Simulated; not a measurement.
Species: C$_{4}$H$_{12}$Si, net charge 0, singlet state. SMILES: CC(C)(C)[SiH3]
Geometry: optimised at B3LYP-D3(BJ)/def2-TZVP.

Property: atomisation energy (electronic, to ground-state atoms), in kJ/mol. Cores are frozen in the correlated levels unless marked. UHF or UKS for open shells. No spin-orbit coupling. Non-relativistic. The coupled-cluster limit lacks core correlation, which all-electron functionals hold. Basis-set limits of correlation are two-point, X^-3; Hartree-Fock from the larger set.

| level | program | atomisation energy (kJ/mol) | minus last row |
|---|---|---|---|
| HF/aug-cc-pV(Q+d)Z | unnamed code | 4833.7 | -1479.2 |
| B3LYP-D3(BJ)/def2-TZVPD | unnamed code + dftd3 | 6318.6 | 5.7 |
| PBE0-D3(BJ)/def2-TZVPD | unnamed code + dftd3 | 6322.3 | 9.4 |
| BHLYP-D3(BJ)/def2-TZVPD | unnamed code + dftd3 | 6215.4 | -97.5 |
| LC-wPBE-D3(BJ)/def2-TZVPD | unnamed code + dftd3 | 6315.3 | 2.4 |
| MP2/STO-3G | unnamed code | 6785.4 | 472.5 |
| MP2/aug-cc-pV(D+d)Z | unnamed code | 5977.9 | -335.0 |
| MP2/CBS(cc-pV(T+d)Z,cc-pV(Q+d)Z) | unnamed code | 6340.9 | 28.0 |
| RI-MP2/cc-pV(Q+d)Z | unnamed code | 6286.1 | -26.8 |
| SCS-MP2/cc-pV(Q+d)Z | unnamed code | 6308.2 | -4.7 |
| CCSD/6-31G | unnamed code | 5417.4 | -895.5 |
| CCSD/cc-pV(T+d)Z | unnamed code | 6119.2 | -193.7 |
| CCSD/CBS(cc-pV(T+d)Z,cc-pV(Q+d)Z) | unnamed code | 6240.9 | -72.0 |
| CCSD(T)/cc-pV(Q+d)Z | unnamed code | 6261.8 | -51.1 |
| CCSD(T)/CBS(cc-pV(T+d)Z,cc-pV(Q+d)Z) | unnamed code | 6312.9 | 0.0 |
